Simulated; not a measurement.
A search over several starts for the lowest SCF solution of C₄H₆Cd⁺, that is Cd(vinyl)2 with one electron fewer at the given spin, in a small basis.

```yaml
crystal:
  periodic: [false, false, false]
  atoms:
    - {symbol: Cd, position_ang: [-0.466442, -0.140886, 0.000219]}
    - {symbol: C, position_ang: [-0.423689, -0.231040, 2.093537]}
    - {symbol: C, position_ang: [0.615559, -0.683069, 2.809020]}
    - {symbol: H, position_ang: [-1.296797, 0.113170, 2.666573]}
    - {symbol: H, position_ang: [1.541552, -1.051711, 2.350704]}
    - {symbol: H, position_ang: [0.599826, -0.710766, 3.907433]}
    - {symbol: C, position_ang: [-0.485560, -0.041028, -2.093007]}
    - {symbol: C, position_ang: [0.135042, 0.906497, -2.809485]}
    - {symbol: H, position_ang: [-1.030162, -0.806045, -2.665167]}
    - {symbol: H, position_ang: [0.708756, 1.722019, -2.352085]}
    - {symbol: H, position_ang: [0.101916, 0.922850, -3.907743]}
basis:
  gaussian: {orbitals: def2-SVP}
total_charge: 1
magnetization: {spin_polarized: true, initial_magnetization: 1}
hamiltonian: {xc: pbe0, dispersion: d4}
output: {orbitals: {seedname: orbitals}}
```

```sh
$ dft run in.yaml --threads 4 --pin off --events-out ev --progress --plain --max-ram 3916MiB
```

Output, abridged:

```
Functional definition: PBE0
  name "PBE0"
  cite "Adamo & Barone, J. Chem. Phys. 110, 6158 (1999) doi:10.1063/1.478522"
  cite "Perdew, Burke & Ernzerhof, Phys. Rev. Lett. 77, 3865 (1996) doi:10.1103/PhysRevLett.77.3865"
  parent pbe
  parameter a = 0.25
  parameter kappa = 0.804
  parameter beta = 0.06672455060314922
  exchange = (1 - a)*pbe_x(kappa = kappa, mu = beta*pi^2/3) + a*exact_x
  correlation = pbe_c(beta = beta)
1226 factors; integrals over basis functions are off by at most 1.1e-3 eV
mean field evaluation 1: about -8770.6702 eV, gradient 5.7e1 eV
mean field evaluation 2: about -8740.7153 eV, gradient 9.0e1 eV
mean field evaluation 4: about -8788.8179 eV, gradient 1.4e1 eV
mean field evaluation 8: about -8790.1279 eV, gradient 6.1e-1 eV
mean field evaluation 16: about -8790.1315 eV, gradient 1.3e-2 eV
mean field evaluation 32: about -8790.1315 eV, gradient 6.2e-5 eV
mean field -8790.13145854 eV, -323.0313729364 hartree, gradient 1.8e-5 eV, S^2 0.771509; 4 other end points of the search recorded, 0 dependent functions left out
reference -8790.13149287 eV, -323.0313741977 hartree; 25, 24 occupied and 92, 93 virtual orbitals, 1226 factors
Total energy: -8790.28965074 eV, -323.0371863924 hartree
```

Hardware: 4 threads of Arm Neoverse V1 on a shared host. Wall time 6.5 s.

In the def2 sets Cd takes a core potential; there is no spin–orbit coupling.
